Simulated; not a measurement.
`[CH3][Sn]([F])([F])[I]` + SiH₄ → `[CH3][Sn]([F])([F])[SiH3]` + HI  (formal exchange of groups at the Sn–I bond)

Program: an electronic-structure code. Geometries: PBE0-D4/def2-TZVP. ΔE: electronic, gas phase. CCSD(T)/CBS adds triple-zeta CCSD(T) − MP2 to the extrapolated MP2 energy (def2 sets, frozen cores). This one scheme is used for every species. Functionals use def2-TZVPP. B3LYP here is the variant with VWN-RPA as its local correlation; programs differ in this. def2 core potentials past Kr. For I, Sn outer-core shells are correlated without core-valence functions, which leaves a few kJ/mol of doubt a bond.

`[CH3][Sn]([F])([F])[I]`:

Z-matrix (Å, degrees):
```
C
Sn 1 2.112
H 1 1.089 2 108.9
H 1 1.089 2 108.9 3 -120.4
H 1 1.089 2 107.7 3 119.8
F 2 1.908 1 109.6 3 -175.4
F 2 1.908 1 109.6 3 -63.6
I 2 2.641 1 119.4 3 60.5
```

SiH₄:

Cartesian coordinates in Å:
```
Si 0.000 0.000 0.000
H -0.203 -1.009 1.070
H -0.386 -0.584 -1.309
H 1.429 0.401 -0.038
H -0.841 1.192 0.277
```

`[CH3][Sn]([F])([F])[SiH3]`:

Z-matrix (Å, degrees):
```
C
Sn 1 2.119
H 1 1.090 2 110.0
H 1 1.090 2 107.4 3 -119.4
H 1 1.090 2 110.0 3 121.2
F 2 1.925 1 105.0 3 65.6
F 2 1.925 1 105.0 3 173.1
Si 2 2.566 1 129.0 3 -60.7
H 8 1.484 2 108.5 1 59.9
H 8 1.484 2 108.5 1 -59.5
H 8 1.482 2 108.2 1 -179.8
```

HI:

Cartesian coordinates in Å:
```
I -0.268 -0.447 -0.613
H 0.268 0.447 0.613
```

(1) Is it downhill or uphill in electronic energy at CCSD(T)/CBS, and by how much? (An estimate is asked.)

(2) What do these levels give: PBE-D4, PBE0-D4, ωB97X-V, ωB97M-V, r2SCAN, B3LYP, HF/def2-TZVPP, MP2/def2-TZVPP, SCS-MP2/def2-TZVPP, CCSD/def2-TZVPP, CCSD(T)/def2-TZVPP, CCSD/CBS(def2)? (Best estimate.)

Largest T1 diagnostic among the species: 0.014.

Answers

(1) The program gave: Uphill: ΔE = +0.88 eV.

(2) The program gave: PBE-D4 0.73, PBE0-D4 0.77, ωB97X-V 0.81, ωB97M-V 0.82, r2SCAN 0.82, B3LYP 0.80, HF/def2-TZVPP 0.99, MP2/def2-TZVPP 0.88, SCS-MP2/def2-TZVPP 0.88, CCSD/def2-TZVPP 0.78, CCSD(T)/def2-TZVPP 0.79, CCSD/CBS(def2) 0.88 eV.

From PBE to PBE0 (25 % exact exchange), in def2-TZVPP and without D4, ΔE moves by +0.05 eV. In def2-TZVPP, CCSD(T) changes the Hartree–Fock value by −0.20 eV (the triples alone add +0.00 eV) and MP2 changes it by −0.10 eV.

Wall-clock times of runs on species here (2 to 11 atoms): PBE-D4/def2-TZVPP single point (4 runs), 0.4 to 3.9 s each on 2 to 4 threads; PBE0-D4/def2-TZVPP single point (4 runs), 0.35 to 5 s each on 2 to 4 threads; CCSD(T)/def2-TZVPP single point (4 runs), 0.8 s to 5.3 min each on 2 to 4 threads, plus one NVIDIA H100 GPU for one of the runs; wB97X-V/def2-TZVPP single point (4 runs), 0.9 to 12 s each on 2 to 4 threads; wB97M-V/def2-TZVPP single point (4 runs), 1.2 to 19 s each on 2 to 4 threads; PBE0-D4/def2-TZVP vibrational analysis (3 runs), 3.6 s to 2.1 min each on 2 to 4 threads. They ran on AMD EPYC 7R13 or Arm Neoverse V2 (where recorded). Some hosts and some GPUs were shared with other jobs. The program was a development build.
